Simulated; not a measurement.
The numbers below are computed, except where a source is named.
Numerical settings for the radon ion Rn3+, [Hg] 6p3. Code: a radial shooting solver on a logarithmic mesh with Libxc functionals. Model: Dirac Kohn-Sham, PBE, spin-unpolarised, spherical densities, finite nucleus; open shells fill j = l - 1/2 first; Fermi nuclear charge, rms radius 5.6915 fm. The defaults (mesh step 0.008 in ln r, mesh end at 40 bohr or more with all orbitals vanishing there, Anderson mixing 0.5 over 9 steps, residual threshold near 1e-9 with the energy settled to 1e-9 hartree or 1e-11 of itself, here a cap of 79 iterations) give E = -23609.863 hartree and 6p3/2 at -32.834 eV in 15 iterations. Run on one thread of a shared host, so times are rough (Intel(R) Xeon(R) Platinum 8488C): 0.29 s of CPU time, 0.29 s wall, 15 iterations on 2259 mesh points. Changes against that run (0 stands for a change within the tolerance of the run):

setting                    iterations         converged  E (mhartree)  e(6p3/2) (meV)  CPU (s)
mesh step in ln r 0.02             15               yes      +0.00137               0     0.15
mesh step in ln r 0.2               4                no      diverged               -     0.02
mesh step in ln r 0.005            15               yes             0               0     0.51
mesh end (bohr) 2                  14  level above zero     +1.25e+04       +9.37e+04     0.25
mesh end (bohr) 400                15               yes             0               0     0.34
residual threshold 1e-13           29               yes             0               0     0.45
residual threshold 1e-16           79                no             0               0     0.85
mixing 0.05                        21               yes             0               0     0.43
linear mixing, mixing 0.8          51               yes             0               0     0.95
linear mixing, mixing 0.2          79                no             0               0      1.1
mixing history 3                   17               yes             0               0     0.34
iteration cap 8                     8                no             0           +1.66      0.2

Settled on a wrong energy, with an occupied level pushed above zero by the early mesh end: mesh end (bohr) 2 (+12.5 hartree). Apart from these: no run marked as converged misses the energy by more than 1 mhartree. A mesh that ends early acts as a hard wall.
